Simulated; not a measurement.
Species: Cf94+. Configuration: [He] 2s2. Method: Dirac Kohn-Sham, relativistic LDA (MacDonald-Vosko exchange, VWN5 correlation), spin-unpolarised, spherical densities, finite nucleus; Fermi nuclear charge, rms radius 5.84 fm (estimated from 0.836 A^(1/3) + 0.57 fm); computed with a radial shooting solver on a logarithmic mesh with Libxc functionals.

Normalised radial functions P(r) = r R(r) (large component), r in bohr:

```
   r/bohr * 1s1/2, o 2s1/2 (the largest magnitude, 7.24, reaches the edge; | marks zero, & curves that meet)
 0.001417                             |     o        *
 0.001703                             |      o         *
 0.002048                             |       o         *
 0.002461                             |       o           *
 0.002982                             |        o            *
 0.003585                             |        o             *
 0.004309                             |         o              *
 0.005179                             |        o                *
 0.006225                             |        o                 *
 0.007483                             |       o                  *
 0.008995                             |      o                   *
  0.01081                             |    o                   *
    0.013                             | o                    *
  0.01575                            o|                   *
  0.01893                        o    |                *
  0.02275                    o        |            *
  0.02735                 o           |         *
  0.03287              o              |      *
  0.03951            o                |   *
   0.0475            o                | *
  0.05709              o              |*
  0.06862                 o           *
  0.08315                     o       *
  0.09995                        o    *
   0.1201                           o *
   0.1444                            o*
   0.1736                             &
```

1s1/2: eigenvalue -148090 eV, 0 radial nodes, <r> = 0.0124 bohr, 90 % of the charge inside 0.0232 bohr. 2s1/2: eigenvalue -37704 eV, 1 radial node at r = 0.0149 bohr, <r> = 0.0496 bohr, 90 % of the charge inside 0.0786 bohr.

The calculation behind this needed 0.02 s (wall time) on one thread (processor not recorded).
